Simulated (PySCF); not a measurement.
H₆Al₂O₆, singlet, geometry from GFN2-xTB (such geometries of metal compounds can be far from the true shape). Base run: PySCF with B3LYP/STO-3G.

PySCF was given this input:
```python
from pyscf import gto, scf, dft

mol = gto.M(
    atom='''
Al    1.356874    0.100698    0.035314
Al   -1.356874   -0.100698   -0.035314
O    -0.090488    1.207432    0.033862
H    -0.161609    2.156435    0.060476
O     2.014878    0.107508    1.550861
H     2.792640    0.150946    2.080345
O     2.305480    0.209761   -1.318683
H     2.279730    0.234294   -2.262263
O     0.090488   -1.207432   -0.033862
H     0.161609   -2.156435   -0.060476
O    -2.305480   -0.209761    1.318683
H    -2.279730   -0.234294    2.262263
O    -2.014878   -0.107508   -1.550861
H    -2.792640   -0.150946   -2.080345
''',
    basis='sto-3g',
    charge=0,
    spin=0,
    verbose=4,
)

mf = dft.RKS(mol)
mf.xc = 'b3lyp'
mf.kernel()
mf.analyze()
```

Each row names what was changed in the base input (with any setting that the change needs).

```json
[
 {"change": "base", "ΔE vs base (µEh)": "0.0", "SCF cycles": "9", "outcome": "converged"},
 {"change": "conv_tol = 1e-12", "ΔE vs base (µEh)": "0.0", "SCF cycles": "10", "outcome": "converged"},
 {"change": "solver = newton; init_guess = 1e", "ΔE vs base (µEh)": "0.0", "SCF cycles": "-", "outcome": "converged"},
 {"change": "level_shift = 1.0 (with mf.max_cycle = 100)", "ΔE vs base (µEh)": "0.0", "SCF cycles": "26", "outcome": "converged"},
 {"change": "init_guess = atom", "ΔE vs base (µEh)": "0.0", "SCF cycles": "9", "outcome": "converged"},
 {"change": "DIIS = EDIIS", "ΔE vs base (µEh)": "-", "SCF cycles": "50", "outcome": "not converged"},
 {"change": "diis = off; damp = 0.3 (with mf.diis_start_cycle = 200; with mf.max_cycle = 150)", "ΔE vs base (µEh)": "0.0", "SCF cycles": "13", "outcome": "converged"},
 {"change": "solver = newton", "ΔE vs base (µEh)": "0.0", "SCF cycles": "-", "outcome": "converged"},
 {"change": "diis = off (with mf.max_cycle = 100)", "ΔE vs base (µEh)": "-", "SCF cycles": "100", "outcome": "not converged"},
 {"change": "init_guess = mod_huckel", "ΔE vs base (µEh)": "0.0", "SCF cycles": "8", "outcome": "converged"},
 {"change": "conv_tol = 1e-7", "ΔE vs base (µEh)": "0.0", "SCF cycles": "8", "outcome": "converged"},
 {"change": "DIIS = ADIIS", "ΔE vs base (µEh)": "0.0", "SCF cycles": "12", "outcome": "converged"},
 {"change": "conv_tol_grad = 1e-3", "ΔE vs base (µEh)": "0.0", "SCF cycles": "9", "outcome": "converged"}
]
```
